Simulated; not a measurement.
Reactions of C$_{2}$H$_{9}$NOSi, SMILES `OCCN[SiH3]`.

Gas-phase electronic energies from the program, PBE0-D4/def2-TZVP geometries. CBS: MP2 limit from def2 TZ/QZ plus the TZ coupled-cluster correction, frozen cores. This one scheme is used for every species. DFT in def2-TZVPP. B3LYP here is the variant with VWN-RPA as its local correlation; programs differ in this. def2 core potentials past Kr. For As, Sn outer-core shells are correlated without core-valence functions, which leaves a few kJ/mol of doubt a bond. Scalar relativity is left out up to krypton. One conformer a species, not always the lowest.

| reaction | ωB97M-V (kJ/mol) | CCSD/CBS(def2) (kJ/mol) | B3LYP-D4 (kJ/mol) | PBE0-D4 (kJ/mol) |
| --- | --- | --- | --- | --- |
| `OCCN[SiH3]` + H₂O → `OCCO` + `N[SiH3]` | 9 | 14 | 10 | 12 |
| `OCCN[SiH3]` + `OC1=CC1` → `[SiH3]OC1=CC1` + `NCCO` | -35 | -40 | -37 | -31 |
| `OCCN[SiH3]` + `[Cl][SnH2][Cl]` → `[SiH3][SnH]([Cl])[Cl]` + `NCCO` | 12 | 7 | 7 | 0 |
| `OCCN[SiH3]` + `[CH3][Al]([F])[SH]` → `[CH3][Al]([F])[S][SiH3]` + `NCCO` | -14 | -15 | -12 | -21 |
| `OCCN[SiH3]` + `[SiH3]C#CS` → `[SiH3]C#CS[SiH3]` + `NCCO` | -13 | -15 | -13 | -20 |
| `OCCN[SiH3]` + CH₃NH₂ → `CNCO` + `CN[SiH3]` | 14 | 16 | 12 | 13 |
| `OCCN[SiH3]` → `CN(C)[SiH2]O` | -155 | -157 | -156 | -150 |
| `OCCN[SiH3]` + `OB(Cl)CF` → `FCB(Cl)O[SiH3]` + `NCCO` | -52 | -57 | -54 | -47 |
| `OCCN[SiH3]` + `[SiH3][AsH2]` → `OC[SiH2][AsH2]` + `CN[SiH3]` | -2 | -1 | -3 | -1 |
| `OCCN[SiH3]` + H₂ → ethanol + `N[SiH3]` | -87 | -93 | -86 | -87 |

Q: Give the CCSD(T)/CBS values in the same order. (An estimate is asked.)

A: Computed: 15, -39, 5, -17, -17, 16, -157, -55, -1, -88 kJ/mol.

Largest T1 diagnostic: 0.013, for `[SiH3]C#CS`.

Wall-clock times of runs on species here (2 to 14 atoms): PBE0-D4/def2-TZVPP single point (23 runs), 0.05 to 7.5 s each; B97M-V/def2-TZVPP single point (18 runs), 0.15 to 18 s each; PBE0-D4/def2-TZVP relaxation (23 runs), 0.15 to 79 s each; PBE0-D4/def2-TZVP vibrational analysis (18 runs), 0.15 s to 4.9 min each. They ran on 2 to 4 threads of various AMD EPYC and Arm Neoverse processors (where recorded). Some hosts were shared with other jobs. The program was a development build.
